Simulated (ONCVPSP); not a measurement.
## Plane-wave convergence, ONCV potential for californium

Cf, optimised norm-conserving Vanderbilt (ONCV), made with ONCVPSP 4.0.1 (LDA (Perdew-Wang 92), scalar-relativistic). Core [Xe] 4f14 5d10, reference 5f9 6s2 6p6 6d1 7s2. Waves: 6s+7s: rc 2.25 bohr, ncon 5, nbas 9, qcut 6.6 1/bohr, 4 projectors, debl 2.2 Ha; 6p: rc 1.55 bohr, ncon 4, nbas 7, qcut 4.3 1/bohr, 2 projectors, debl 0.6 Ha; 6d: rc 3.85 bohr, ncon 5, nbas 9, qcut 4.8 1/bohr, 2 projectors, debl 1 Ha; 5f: rc 1.60 bohr, ncon 3, nbas 8, qcut 12.2 1/bohr, 1 projector. Local part: polynomial inside 1.55 bohr (lpopt 3, dvloc0 3 Ha). Core correction: Teter function fitted to the true core (icmod 2), fcfact 0.65.

In the p channel the program set the typed energies aside and used -1.002, 0.250 Ha.

For each optimised wave give the share of its norm inside rc, the residual kinetic energy above qcut (Ha) and the cutoffs (Ha) for errors of 10, 1, 0.1 and 0.01 mHa per electron.

```
         wave  norm inside rc  residual KE  10 mHa  1 mHa  0.1 mHa  0.01 mHa
           6s           0.977      9.1e-07    11.7   15.1     17.6      19.6
           7s           0.099      5.9e-07     9.2   13.5     16.7      19.1
s projector 3           0.131      6.9e-06    12.3   16.0     18.9      21.6
s projector 4           0.092      5.6e-05    14.3   18.1     20.9      79.3
           6p           0.486      2.8e-02    19.4   52.3     62.1      82.8
p projector 2           0.085      9.3e-03     8.8   26.9     75.7      89.3
           6d           0.743      8.6e-10     4.2    5.8      7.2       8.4
d projector 2           0.351      9.4e-08     5.0    6.7      8.2       9.5
           5f           0.837      3.3e-08    44.4   52.4     59.0      64.2
```

The occupied waves need 52 Ha and 62 Ha for 1 and 0.1 mHa.

Run time: the ONCVPSP run behind this needed 7 s (wall time) on one thread (processor not recorded).
